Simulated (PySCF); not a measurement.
C₃H₆Cl, charge +1, singlet, at a GFN2-xTB geometry (a state made from the parent by changing its charge). Base run: HF/STO-3G (PySCF).

Geometry (Å):
```xyz
10

C     -1.0718     0.2259    -1.2299
C      0.0545     0.0870    -0.3240
C      1.4125     0.3147    -0.7857
Cl    -0.2116    -0.3351     1.2494
H     -1.3801     1.2808    -1.2372
H     -0.7959    -0.0010    -2.2603
H     -1.9471    -0.3418    -0.9187
H      1.8092    -0.6346    -1.1722
H      2.0913     0.6170     0.0105
H      1.4479     1.0102    -1.6244
```
Charge +1, spin multiplicity 1.
All else is at PySCF's defaults.
Base energy -570.01395 Eh.

The base run was repeated with changes; each row names its change, and settings that it needs were set with it.

```json
[
 {"change": "base", "ΔE vs base (µEh)": "0.0", "SCF cycles": "9"},
 {"change": "init_guess = atom", "ΔE vs base (µEh)": "0.0", "SCF cycles": "9"},
 {"change": "solver = newton; init_guess = 1e", "ΔE vs base (µEh)": "0.0", "SCF cycles": "-"},
 {"change": "DIIS = ADIIS", "ΔE vs base (µEh)": "0.0", "SCF cycles": "15"},
 {"change": "level_shift = 0.3 (with mf.max_cycle = 100)", "ΔE vs base (µEh)": "0.0", "SCF cycles": "12"},
 {"change": "solver = newton", "ΔE vs base (µEh)": "0.0", "SCF cycles": "-"},
 {"change": "level_shift = 1.0 (with mf.max_cycle = 100)", "ΔE vs base (µEh)": "0.0", "SCF cycles": "21"},
 {"change": "conv_tol = 1e-11", "ΔE vs base (µEh)": "0.0", "SCF cycles": "11"},
 {"change": "DIIS = EDIIS", "ΔE vs base (µEh)": "0.0", "SCF cycles": "30"},
 {"change": "diis = off; damp = 0.3 (with mf.diis_start_cycle = 200; with mf.max_cycle = 150)", "ΔE vs base (µEh)": "0.0", "SCF cycles": "21"},
 {"change": "diis_space = 4", "ΔE vs base (µEh)": "0.0", "SCF cycles": "10"},
 {"change": "conv_tol_grad = 1e-7", "ΔE vs base (µEh)": "0.0", "SCF cycles": "12"},
 {"change": "conv_tol = 1e-6", "ΔE vs base (µEh)": "0.0", "SCF cycles": "7"}
]
```
